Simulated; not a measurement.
The numbers below are computed, except where a source is named.
All-electron atom: Th II in [Rn] 6d1 7d2 (not the ground configuration). Code: a radial shooting solver on a logarithmic mesh with Libxc functionals. Model: Dirac Kohn-Sham, PBE, spin-unpolarised, spherical densities, point nucleus; open shells fill j = l - 1/2 first.

Unscreened Slater integrals over Kohn-Sham orbitals (cm^-1). Large and small components are both included. Empty in this configuration: 6d5/2.

| integral | value |
|---|---|
| F0(7d3/2,7d3/2) | 29735 |
| F2(7d3/2,7d3/2) | 16633 |
| F0(7d3/2,6d3/2) | 37053 |
| F2(7d3/2,6d3/2) | 9520.4 |
| G0(7d3/2,6d3/2) | 2061.4 |
| G2(7d3/2,6d3/2) | 2782.5 |
| F0(7d3/2,6p3/2) | 38226 |
| F2(7d3/2,6p3/2) | 7364.5 |
| G1(7d3/2,6p3/2) | 4087.8 |
| G3(7d3/2,6p3/2) | 2882.4 |
| F0(7d3/2,6p1/2) | 38564 |
| G1(7d3/2,6p1/2) | 3922.3 |
| F0(7d3/2,6d5/2) | 36904 |
| F2(7d3/2,6d5/2) | 9811.1 |
| G2(7d3/2,6d5/2) | 2798.6 |
| G4(7d3/2,6d5/2) | 2379.6 |
| F0(6d3/2,6d3/2) | 76078 |
| F2(6d3/2,6d3/2) | 40951 |
| F0(6d3/2,6p3/2) | 86161 |
| F2(6d3/2,6p3/2) | 43170 |
| G1(6d3/2,6p3/2) | 49441 |
| G3(6d3/2,6p3/2) | 31189 |
| F0(6d3/2,6p1/2) | 88757 |
| G1(6d3/2,6p1/2) | 40376 |
| F0(6d3/2,6d5/2) | 74755 |
| F2(6d3/2,6d5/2) | 40177 |
| G2(6d3/2,6d5/2) | 40102 |
| G4(6d3/2,6d5/2) | 27022 |
| F0(6p3/2,6p3/2) | 103640 |
| F2(6p3/2,6p3/2) | 57005 |
| F0(6p3/2,6p1/2) | 109090 |
| G2(6p3/2,6p1/2) | 57094 |
| F0(6p3/2,6d5/2) | 84093 |
| F2(6p3/2,6d5/2) | 41253 |
| G1(6p3/2,6d5/2) | 45554 |
| G3(6p3/2,6d5/2) | 28825 |
| F0(6p1/2,6p1/2) | 115980 |
| F0(6p1/2,6d5/2) | 86448 |
| G3(6p1/2,6d5/2) | 23271 |
| F0(6d5/2,6d5/2) | 73514 |
| F2(6d5/2,6d5/2) | 39538 |
| F4(6d5/2,6d5/2) | 26630 |

Timing: the calculation behind this took 0.29 s of wall time on one thread (processor not recorded).
